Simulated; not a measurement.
Gas-phase electronic energies from the program, PBE0-D4/def2-TZVP geometries. CCSD(T)/CBS adds triple-zeta CCSD(T) − MP2 to the extrapolated MP2 energy (def2 sets, frozen cores). DFT in def2-TZVPP. B3LYP here is the variant with VWN-RPA as its local correlation; programs differ in this. HSE06 is defined as in plane-wave codes. def2 core potentials past Kr. For I outer-core shells are correlated without core-valence functions, which leaves a few kJ/mol of doubt a bond. Each species was taken in one conformer, which may not be the lowest.

`CC(C)(C)N[Si](Cl)(Cl)Cl` + HI → `Cl[Si](Cl)(Cl)I` + tert-butylamine  (ligand exchange at the Si–N bond)

```
             level  ΔE (kJ/mol)  difference from CCSD(T)/CBS
            PBE-D4         -8.3                         -5.1
         revPBE-D4         -5.1                         -1.9
           BLYP-D4          2.9                          6.1
         r2SCAN-D4         -1.5                          1.7
            B97M-V          3.8                          7.0
           PBE0-D4         -4.5                         -1.3
          B3LYP-D4          4.2                          7.4
        r2SCANh-D4         -1.0                          2.2
        r2SCAN0-D4         -0.1                          3.1
          BHLYP-D4          5.1                          8.3
      CAM-B3LYP-D4         11.2                         14.4
           ωB97X-V          4.1                          7.3
           ωB97M-V          4.2                          7.4
            B2PLYP         -3.7                         -0.5
          PBE-QIDH         -4.8                         -1.6
               PBE        -17.2                        -14.0
            revPBE        -25.5                        -22.3
              BLYP        -13.4                        -10.2
            r2SCAN         -5.9                         -2.7
              PBE0        -13.0                         -9.8
             B3LYP         -8.4                         -5.2
           r2SCAN0         -5.0                         -1.8
             HSE06        -13.5                        -10.3
         CAM-B3LYP          2.4                          5.6
           LC-ωPBE         -2.0                          1.2
RPA@PBE/def2-TZVPP          9.5                         12.7
       HF/def2-SVP         11.0                         14.2
      MP2/def2-SVP         13.9                         17.1
     CCSD/def2-SVP         16.8                         20.0
  CCSD(T)/def2-SVP         17.1                         20.3
     HF/def2-TZVPP         -0.9                          2.3
    MP2/def2-TZVPP          0.0                          3.2
SCS-MP2/def2-TZVPP          1.7                          4.9
   CCSD/def2-TZVPP          7.8                         11.0
CCSD(T)/def2-TZVPP          7.9                         11.1
    MP2/def2-QZVPP         -6.6                         -3.4
SCS-MP2/def2-QZVPP         -4.2                         -1.0
      HF/CBS(def2)         -1.5                          1.7
     MP2/CBS(def2)        -11.1                         -7.9
    CCSD/CBS(def2)         -3.3                         -0.1
       CCSD(T)/CBS         -3.2                            0
```

Largest T1 diagnostic among the species: 0.009.

Leaving LDA and LC-ωPBE aside and taking each functional with its dispersion term where it has one, the values spread over 19.5 kJ/mol, from PBE-D4 to CAM-B3LYP-D4. LDA lies +20.6 kJ/mol from PBE without D4. From PBE to PBE0 (25 % exact exchange), in def2-TZVPP and without D4, ΔE moves by +4.2 kJ/mol.

CCSD(T)/CBS has its own doubt, a few kJ/mol and more with outer-core shells, so smaller differences from it don't rank the levels.

Wall-clock times of runs on species here (2 to 19 atoms): revPBE-D4/def2-TZVPP single point (4 runs), 0.3 to 12 s each on 2 to 4 threads, plus one NVIDIA H100 GPU for one of the runs; BHLYP-D4/def2-TZVPP single point (4 runs), 0.35 to 10 s each on 2 to 4 threads, plus one NVIDIA H100 GPU for one of the runs; r2SCAN0-D4/def2-TZVPP single point (4 runs), 0.6 to 10 s each on 2 to 4 threads, plus one NVIDIA H100 GPU for one of the runs; B3LYP-D4/def2-TZVPP single point (4 runs), 0.4 to 12 s each on 2 to 4 threads, plus one NVIDIA H100 GPU for one of the runs; LC-wPBE/def2-TZVPP single point, 11 s on one NVIDIA H100 GPU, with 4 threads; PBE0-D4/def2-TZVP vibrational analysis (3 runs), 3.6 s to 5.1 min each on 2 to 4 threads. They ran on AMD EPYC 7R13 or AMD EPYC 9R45 (where recorded). Some hosts and some GPUs were shared, and the program was a development build.
